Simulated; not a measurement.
Hf III, 70 electrons, occupied as [Xe] 4f14 6s2 5d(up 0, down 0) (not the ground configuration).

Method: scalar-relativistic Kohn-Sham, BLYP, spin-polarised, spherical densities, point nucleus; computed with a radial shooting solver on a logarithmic mesh with Libxc functionals.

Energy parts (eV):
total: -410302.47
kinetic: 449649.98
electron-nucleus: -1010817.96
Hartree: 159242.74
exchange-correlation: -8377.23

Orbitals (lengths in bohr, moments of r in powers of bohr):
orbital  occ.  eigenvalue (eV)      <r>       <r^4>
1s          2        -65316.05  0.01898   6.616e-07
2s          2        -11187.57  0.08036   0.0001006
2p          6        -9825.579  0.07172  0.00007813
3s          2        -2564.795   0.2086    0.003730
3p          6        -2158.013   0.2085    0.003987
3d         10        -1676.741   0.1890    0.003093
4s          2        -532.9857   0.4682     0.08911
4p          6        -399.5661   0.4977      0.1189
4d         10        -227.2485   0.5353      0.1800
4f         14         -37.4434   0.6731      0.8852
5s          2         -87.6012    1.128       3.022
5p          6         -55.7239    1.321       6.011
5d          0         -20.4061    1.977       36.26
6s          2         -19.8247    2.865       122.2

The highest occupied level is 6s at -19.825 eV. The configuration is held as typed, so some empty levels lie below it. Summed over all electrons, <r^2> = 47.62 bohr^2, which gives a Langevin (diamagnetic) susceptibility term of -37.7 x 10^-6 cm^3/mol.

Timing: the calculation behind this took 0.31 s on one thread (processor not recorded).
